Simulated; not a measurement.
Values are calculated unless marked as measured or tabulated.
Ionisation ladder of titanium, from Ti to Ti21+. Each ion is in the ground configuration listed by NIST, and IE = E(next ion) - E(this ion), with E = 0 for the bare nucleus. Level of theory: Dirac Kohn-Sham, PBE, spin-unpolarised, spherical densities, finite nucleus; open shells fill j = l - 1/2 first; Fermi nuclear charge, rms radius 3.5921 fm (a radial shooting solver on a logarithmic mesh with Libxc functionals).

species,configuration,"IE, Delta-SCF (eV)",-e(HOMO) (eV),HOMO,"IE, NIST (eV)",kind,error (eV)
Ti,[Ar] 3d2 4s2,7.344,4.274,3d3/2,6.828,exp.,+0.516
Ti+,[Ar] 3d2 4s1,13.568,10.347,4s1/2,13.576,exp.,-0.007
Ti2+,[Ar] 3d2,26.971,19.698,3d3/2,27.492,exp.,-0.520
Ti3+,[Ar] 3d1,43.322,34.722,3d3/2,43.267,exp.,+0.055
Ti4+,[Ar],99.502,89.160,3p3/2,99.30,exp.,+0.203
Ti5+,[Ne] 3s2 3p5,120.86,110.02,3p3/2,119.53,semi-emp.,+1.3
Ti6+,[Ne] 3s2 3p4,143.17,131.87,3p3/2,140.7,semi-emp.,+2.5
Ti7+,[Ne] 3s2 3p3,166.35,154.63,3p3/2,170.5,semi-emp.,-4.1
Ti8+,[Ne] 3s2 3p2,191.33,179.17,3p1/2,192.1,semi-emp.,-0.8
Ti9+,[Ne] 3s2 3p1,216.07,203.60,3p1/2,215.9,exp.,+0.1
Ti10+,[Ne] 3s2,266.43,253.82,3s1/2,265.1,semi-emp.,+1.4
Ti11+,[Ne] 3s1,291.83,279.05,3s1/2,291.50,semi-emp.,+0.3
Ti12+,[Ne],789.24,750.34,2p3/2,787.67,exp.,+1.6
Ti13+,[He] 2s2 2p5,868.82,828.60,2p3/2,864,semi-emp.,+4.8
Ti14+,[He] 2s2 2p4,950.95,909.47,2p3/2,945,semi-emp.,+6.4
Ti15+,[He] 2s2 2p3,1035.5,992.82,2p3/2,1043,semi-emp.,-7.0
Ti16+,[He] 2s2 2p2,1129.8,1085.8,2p1/2,1130.2,semi-emp.,-0.4
Ti17+,[He] 2s2 2p1,1219.0,1174.1,2p1/2,1220.3,semi-emp.,-1.3
Ti18+,[He] 2s2,1348.8,1311.1,2s1/2,1346.3,semi-emp.,+2.5
Ti19+,[He] 2s1,1422.4,1386.2,2s1/2,1425.3,theory,-2.9
Ti20+,[He],6282.2,6116.8,1s1/2,6249.0,theory,+33.2
Ti21+,1s1,6593.5,6445.7,1s1/2,6625.8,theory,-32.3

Reference values: NIST Atomic Spectra Database (exp. = measured, semi-emp. = semi-empirical, theory = theoretical value adopted there). Errors are taken from the NIST values before rounding. The ionisation energy per charge of the ion left behind rises most, in proportion, at Ti20+ ([He]), from 71.120 to 299.15 eV. Against the entries that are not theoretical the mean signed error is +0.4 % and the largest +7.6 %. Spin polarisation and multiplet splitting are left out, so open shells lie too high by an amount that depends on their filling.

Beside tabulated values, note that spin-unpolarised runs miss the spin-polarisation part of the exchange energy of open shells.

Time and hardware: 22 timed runs behind this took 0.03 to 5.7 s of wall time each (median 0.08 s), on one thread (processor not recorded).
